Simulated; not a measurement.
Values are calculated unless marked as measured or tabulated.
Tc3+, configuration [Kr] 4d4. Level of theory: scalar-relativistic Kohn-Sham, exchange-only r2SCAN, spin-polarised, spherical densities, finite nucleus; open shells are filled with parallel spins first (spin-orbit coupling, left out, can overturn this in heavy ions); meta-GGA in the generalised Kohn-Sham scheme; Fermi nuclear charge, rms radius 4.4112 fm (a radial shooting solver on a logarithmic mesh with Libxc functionals).

Local quantities along the radius. ELF = 1/(1 + alpha^2) is the electron localisation function; alpha = (tau - tau_W)/tau_unif compares the Pauli kinetic energy density with that of the uniform gas (summed over spins); r v_xc is r times the local exchange-correlation potential of spin up (hartree bohr, multiplicative part alone); -r V(r) is the screened charge that the Kohn-Sham potential of spin up presents (atomic units). tau is taken from the large components.

| r (bohr) | ELF | alpha | r v_xc | -r V(r) |
|---|---|---|---|---|
| 0.00154 | 1.000 | 0.02177 | -0.1098 | 42.74 |
| 0.002037 | 1.000 | 0.02222 | -0.1294 | 42.64 |
| 0.002717 | 0.999 | 0.02339 | -0.1559 | 42.51 |
| 0.003595 | 0.999 | 0.02546 | -0.1890 | 42.34 |
| 0.004757 | 0.999 | 0.02891 | -0.2303 | 42.11 |
| 0.006294 | 0.999 | 0.03458 | -0.2805 | 41.80 |
| 0.008328 | 0.998 | 0.04416 | -0.3399 | 41.41 |
| 0.01102 | 0.996 | 0.06125 | -0.4077 | 40.90 |
| 0.0147 | 0.991 | 0.09564 | -0.4847 | 40.22 |
| 0.01945 | 0.973 | 0.1679 | -0.5657 | 39.38 |
| 0.02573 | 0.898 | 0.3376 | -0.6483 | 38.34 |
| 0.03404 | 0.650 | 0.7340 | -0.6297 | 36.97 |
| 0.04504 | 0.354 | 1.352 | -0.5763 | 35.28 |
| 0.0596 | 0.342 | 1.386 | -0.6996 | 33.43 |
| 0.07949 | 0.601 | 0.8145 | -0.9194 | 31.24 |
| 0.1052 | 0.766 | 0.5523 | -1.043 | 28.68 |
| 0.1392 | 0.670 | 0.7013 | -1.073 | 25.80 |
| 0.1841 | 0.331 | 1.420 | -0.9333 | 22.55 |
| 0.2436 | 0.384 | 1.267 | -1.084 | 19.35 |
| 0.3223 | 0.716 | 0.6294 | -1.421 | 16.27 |
| 0.4299 | 0.757 | 0.5661 | -1.398 | 13.12 |
| 0.5688 | 0.389 | 1.253 | -0.9043 | 10.20 |
| 0.7527 | 0.218 | 1.896 | -0.8427 | 8.067 |
| 0.9959 | 0.713 | 0.6348 | -1.384 | 6.752 |
| 1.318 | 0.765 | 0.5541 | -1.353 | 5.369 |
| 1.757 | 0.525 | 0.9506 | -1.044 | 4.349 |
| 2.325 | 0.192 | 2.051 | -0.6877 | 3.753 |
| 3.077 | 0.034 | 5.346 | -0.3758 | 3.384 |
| 4.071 | 0.002 | 21.18 | -0.1916 | 3.192 |
| 5.386 | 0.000 | 165.7 | -0.05659 | 3.057 |

On this mesh the ELF has minima near r = 0.052, 0.21, 0.65 bohr, which separate the shells, and maxima near 0.11 (0.77), 0.37 (0.78), 1.2 (0.79).

The run behind this took 0.23 s of wall time on one thread of Arm Neoverse N1. The host was shared with other jobs.
